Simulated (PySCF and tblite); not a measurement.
## C₄H₆ClNO, numbered as in [CH3:1][NH:2][C:3](=[O:4])/[CH:5]=[CH:6]\[Cl:7]: conformational analysis

Level: PBE0-D3(BJ)/pcSseg-1//GFN2-xTB, thermal terms from GFN2-xTB, symmetry numbers and mirror pairs counted. Conformers within 2.5 kcal/mol (GFN2-xTB free energy) were kept, 6 at most. GIAO shieldings: PBE0/pcSseg-1. Shifts are against TMS (¹H), TMS (¹³C), NH3 (¹⁵N) at the same level. Programs: PySCF with density fitting and tblite.

Torsions listed: C1–N2–C3–O4, O4–C3–C5–C6. Of a mirror pair one member is shown.

```csv
conformer,shape,symmetry,E(GFN2) kcal/mol,E(DFT) kcal/mol,G(298.15 K) kcal/mol,weight %,dipole D
1,"-2°, 150°",C1 (pair),0.00,0.00,0.00,97.9,2.94
2,"0°, 0°",Cs,0.93,1.88,2.29,2.1,4.55
```

Weights (%) against temperature:

```json
{"T (K)": "250", "1": "98.9", "2": "1.1", "S(mix) cal/mol/K": "1.49"}
{"T (K)": "298.15", "1": "97.9", "2": "2.1", "S(mix) cal/mol/K": "1.55"}
{"T (K)": "350", "1": "96.8", "2": "3.2", "S(mix) cal/mol/K": "1.61"}
```

Averaged shifts at 298.15 K. ¹H: 6.49 (H6, 1H), 6.31 (H5, 1H), 3.23 (H1, 3H) ppm. ¹³C: 163.9 (C3), 136.4 (C5), 134.0 (C6), 25.2 (C1) ppm. ¹⁵N: 127.8 (N2) ppm.

Coordinates of conformer 1 (Å):

```xyz
13

C    -2.126   -0.106   -0.318
N    -0.758    0.099    0.088
C     0.219   -0.782   -0.208
O     0.024   -1.824   -0.803
C     1.590   -0.432    0.266
C     2.158    0.753    0.440
Cl    1.405    2.284    0.217
H    -2.787   -0.109    0.551
H    -2.446    0.676   -1.008
H    -2.179   -1.073   -0.817
H    -0.532    0.956    0.566
H     2.215   -1.305    0.395
H     3.194    0.852    0.732
```

Rotation about the C–N or B–N bond may be slow on the NMR time scale, and the averages treat it as fast. H on N, O and S are left out: they exchange, and hydrogen bonds move them by several ppm. Unscaled ¹⁵N shifts at such levels can be off by tens of ppm; differences between conformers or isomers are more reliable. Shifts are unscaled: against experiment ¹³C can be off by 15 ppm or more and ¹H by 0.8 ppm.

Search and properties took 32 s on 1 thread of Arm Neoverse V1, on a host shared with other jobs (rough), launched as `OMP_NUM_THREADS=1 python ens_run.py task.json out`.


¹⁵N shifts are against a computed isolated NH3 molecule, about 20 ppm from the liquid.